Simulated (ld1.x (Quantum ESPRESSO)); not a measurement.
## Pb (Z = 82): PAW pseudisation with PBEsol, scalar-relativistic reference atom.

lead, PAW, made with ld1.x (Quantum ESPRESSO) 7.5 (PBEsol, scalar-relativistic). Core [Xe], reference 4f14 5d10 6s2 6p0 (charge +2). Waves: 6s (bound): rcut 1.70, rcutus 2.00 bohr; 6s channel at -1.7 Ry: rcut 1.70, rcutus 2.00 bohr; 6p (bound, empty): rcut 1.65, rcutus 2.00 bohr; 6p channel at -0.8 Ry: rcut 1.65, rcutus 2.00 bohr; 5d (bound): rcut 1.60, rcutus 1.95 bohr; 5d channel at -1.5 Ry: rcut 1.60, rcutus 1.95 bohr; 4f (bound): rcut 0.85, rcutus 0.95 bohr; 4f channel at -10.5 Ry: rcut 0.85, rcutus 0.95 bohr. Local part: all-electron potential smoothed inside 0.85 bohr (lloc = -2). Core correction: a·sin(br)/r model core inside 0.70 bohr. Augmentation charge: PSQ, inside the norm-conserving radii.

All-electron outer shells of the reference configuration (PBEsol, scalar-relativistic, ld1.x):

```csv
shell,level (eV),outermost node (bohr),outermost maximum (bohr)
5s,-161.01,0.45,0.79
4f,-149.78,–,0.35
5p,-102.63,0.49,0.88
5d,-37.88,0.52,1.07
6s,-27.52,1.01,1.93
6p,-17.15,1.18,2.38
```

(1) Does this generation succeed?

## Answers

(1) No. ld1.x (Quantum ESPRESSO) 7.5 stopped with "compute_chi: chi too large beyond r_c": the function χ = (ε − T − V_loc)φ does not vanish beyond the cutoff radius.

Run time: the run behind this lasted 0.14 s of wall time on one thread (processor not recorded).
